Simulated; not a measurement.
Cost and result for the atomization energy of C2H5AlClF (10 atoms, 10 bonds).

| atom | x (Å) | y (Å) | z (Å) |
| --- | --- | --- | --- |
| C1 | 1.179 | -0.817 | 0.009 |
| C2 | 0.156 | 0.143 | 0.497 |
| F3 | 0.520 | 0.655 | 1.673 |
| Al4 | -1.653 | 0.529 | -0.254 |
| Cl5 | 0.239 | 1.756 | -0.834 |
| H6 | 0.970 | -1.120 | -1.015 |
| H7 | 2.192 | -0.418 | 0.089 |
| H8 | 1.104 | -1.701 | 0.654 |
| H9 | -2.073 | -0.407 | -1.459 |
| H10 | -2.636 | 1.380 | 0.642 |

Total charge 0; spin multiplicity 1. The bonds changed during the relaxation, so this is another structure than the one it started from. The structure was optimised at the PBE0-D4/def2-TZVP level. Program: an electronic-structure code. All runs use 4 threads of an Arm Neoverse V1 on a shared host. Times are those of one run each, without the atoms' runs, and a repeat can differ threefold. Electronic energies, without spin–orbit coupling; frozen cores. CCSD(T)/CBS adds CCSD(T) − MP2 in def2-TZVPP to the MP2 limit, and its time is that of the two runs behind it. T1 = 0.014. HSE06 is the plane-wave form, built on full-range PBE exchange.

CCSD(T)/CBS is a level of theory with its own doubt, some kJ/mol a heavy atom from the limit and from the frozen cores, so smaller differences don't rank the functionals.

```csv
level,functions,wall time
LDA (SPW92)/def2-TZVPP,247,1.4 s
BLYP-D4/def2-TZVPP,247,2.2 s
PBE-D4/def2-TZVPP (with forces),247,2.7 s
PBE0-D4/def2-TZVPP,247,3.3 s
HSE06-D4/def2-TZVPP,247,3.6 s
CAM-B3LYP-D4/def2-TZVPP,247,3.8 s
CCSD(T)/def2-SVP,103,4.4 s
ωB97X-V/def2-TZVPP,247,8.5 s
B97M-V/def2-TZVPP,247,11 s
ωB97M-V/def2-TZVPP (with forces),247,13 s
MP2/def2-QZVPP,461,22 s
CCSD(T)/def2-TZVPP,247,2.3 min
CCSD(T)/CBS(def2),–,2.7 min
```

Q: What atomization energy does each give, and how far from CCSD(T)/CBS? (Estimate.)

A: the program gave:
```tsv
level	atomization (kcal/mol)	difference from CCSD(T)/CBS	per bond
LDA (SPW92)/def2-TZVPP	927.0	122.8	12.3
BLYP-D4/def2-TZVPP	802.1	-2.1	-0.2
PBE-D4/def2-TZVPP (with forces)	822.3	18.1	1.8
PBE0-D4/def2-TZVPP	806.2	2.0	0.2
HSE06-D4/def2-TZVPP	806.9	2.7	0.3
CAM-B3LYP-D4/def2-TZVPP	805.9	1.7	0.2
CCSD(T)/def2-SVP	762.9	-41.3	-4.1
ωB97X-V/def2-TZVPP	807.3	3.1	0.3
B97M-V/def2-TZVPP	814.8	10.6	1.1
ωB97M-V/def2-TZVPP (with forces)	808.1	3.9	0.4
MP2/def2-QZVPP	809.1	4.9	0.5
CCSD(T)/def2-TZVPP	782.9	-21.3	-2.1
CCSD(T)/CBS(def2)	804.2	0.0	0.0
```

From BLYP to BHLYP (50 % exact exchange), in def2-TZVPP and without D4, the atomization energy moves by −19.0 kcal/mol: exact exchange takes away binding that semilocal exchange gives to molecules. Leaving LDA and LC-ωPBE aside and taking each functional with its dispersion term where it has one, the values, not all of them listed here, spread over 44.0 kcal/mol, from BHLYP-D4 to PBE-D4. LDA lies +110.0 kcal/mol from PBE without D4, its usual overbinding. The D4 term adds +8.5 kcal/mol with B3LYP and +4.4 kcal/mol with PBE0; it sums over pairs of atoms, weighted by their polarisabilities, and B3LYP, whose exchange is more repulsive, gets the larger term.

B3LYP here is the variant with VWN-RPA as its local correlation; programs differ in this.
